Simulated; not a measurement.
A set of 12 reactions (group exchange), with CCSD(T)/CBS values in kJ/mol:

```csv
reaction,ΔE
`NCB(O)O` + `Cc1ccc[nH]1` → `OB(O)c1ccc[nH]1` + `CCN`,-22.7
`CBNBN` + `[CH3][AlH2]` → `[CH3][AlH][BH]N` + `CBN`,109.9
`[AlH2][SiH2]BC[SiH3]` + `C=[N][GaH][CH3]` → `[CH3][GaH]/[N]=C\[SiH3]` + `CB[SiH2][AlH2]`,25.1
`[CH3][Zn][Te]C` + `[F][GeH3]` → `[CH3][Zn][Te][GeH2][F]` + CH₄,-143.8
`C[O][GaH][O]C` + `CCCOC` → `C[O][GaH][CH3]` + `COCCOC`,97.6
`B[SiH2]C(=N)O` + `[OH][InH2]` → `B[SiH2][InH2]` + `N=C(O)O`,-7.6
`C[SiH2][AlH][O][SiH3]` + `[AlH3]` → `C[SiH2][AlH][AlH2]` + `O[SiH3]`,159.1
`[AlH2][SiH]([SiH3])[SiH3]` + `C=CC(=C)CF` → `FC[SiH]([SiH3])[SiH3]` + `C=C[C](=C)[AlH2]`,20.7
`C[CH2][GaH][Cl]` + `C=C` → `C=C[CH2][GaH][Cl]` + CH₄,-28.4
`CBNBN` + `BC` → `CBBC` + `NBN`,138.8
`C[Se][SiH2]S` + `CO[SiH](Cl)OC` → `CO[Si](Cl)(OC)[Se]C` + `[SiH3]S`,0.9
`C[SiH](Br)Br` + `FCC(F)(F)F` → `C[SiH](F)Br` + `FC(F)(F)CBr`,-78.3
```

Program: an electronic-structure code. Geometries: PBE0-D4/def2-TZVP. ΔE: electronic, gas phase. CCSD(T)/CBS adds triple-zeta CCSD(T) − MP2 to the extrapolated MP2 energy (def2 sets, frozen cores). This one scheme is used for every species. Functionals use def2-TZVPP. B3LYP here is the variant with VWN-RPA as its local correlation; programs differ in this. def2 core potentials past Kr. For Br, Ga, Ge, In, Se, Te outer-core shells are correlated without core-valence functions, which leaves a few kJ/mol of doubt a bond. Scalar relativity is left out up to krypton. Each species was taken in one conformer, which may not be the lowest.

**Question.** Give the mean, mean absolute and largest difference (level minus CCSD(T)/CBS, kJ/mol) for: PBE-D4, r2SCAN-D4, B3LYP-D4, ωB97M-V, B2PLYP, PBE, r2SCAN, B3LYP, HF/def2-TZVPP, MP2/def2-TZVPP, SCS-MP2/def2-TZVPP, CCSD(T)/def2-TZVPP, HF/def2-QZVPP, SCS-MP2/def2-QZVPP. (Estimate.)

**Answer.** The program gave:
| level | mean | mean absolute | largest |
| --- | --- | --- | --- |
| PBE-D4 | -6.8 | 10.5 | -33.9 |
| r2SCAN-D4 | -3.6 | 5.9 | -26.1 |
| B3LYP-D4 | -1.0 | 3.4 | 6.3 |
| ωB97M-V | -0.7 | 4.5 | -12.1 |
| B2PLYP | 0.9 | 2.4 | 6.5 |
| PBE | -6.2 | 11.5 | -33.3 |
| r2SCAN | -3.4 | 5.9 | -26.4 |
| B3LYP | 0.0 | 3.5 | 7.5 |
| HF/def2-TZVPP | 7.7 | 9.5 | 31.5 |
| MP2/def2-TZVPP | 0.5 | 5.4 | 11.5 |
| SCS-MP2/def2-TZVPP | 2.6 | 4.7 | 12.4 |
| CCSD(T)/def2-TZVPP | -0.2 | 1.8 | -6.3 |
| HF/def2-QZVPP | 8.4 | 10.3 | 34.0 |
| SCS-MP2/def2-QZVPP | 3.0 | 5.3 | 13.7 |

The largest T1 diagnostic in the set is 0.017, for `[OH][InH2]` (customary mark 0.02).

CCSD(T)/CBS is a level of theory with its own doubt, and the functionals carry their triple-zeta basis error, so these figures describe this set and don't rank the functionals.

Wall-clock times of runs on species here (4 to 17 atoms): PBE-D4/def2-TZVPP single point (46 runs), 0.3 to 23 s each on 2 to 4 threads, plus one NVIDIA H100 GPU for 7 of the runs; B3LYP-D4/def2-TZVPP single point (46 runs), 0.4 to 28 s each on 2 to 4 threads, plus one NVIDIA H100 GPU for 7 of the runs; MP2/def2-QZVPP single point (38 runs), 4.3 to 43 s each on 2 to 4 threads, plus one NVIDIA H100 GPU for 6 of the runs; PBE0-D4/def2-TZVP vibrational analysis (32 runs), 1.7 s to 4.4 min each on 2 to 4 threads, plus one NVIDIA H100 GPU for 2 of the runs. They ran on various AMD EPYC, Arm Neoverse and Intel Xeon processors (where recorded). Some hosts and some GPUs were shared, and the program was a development build.
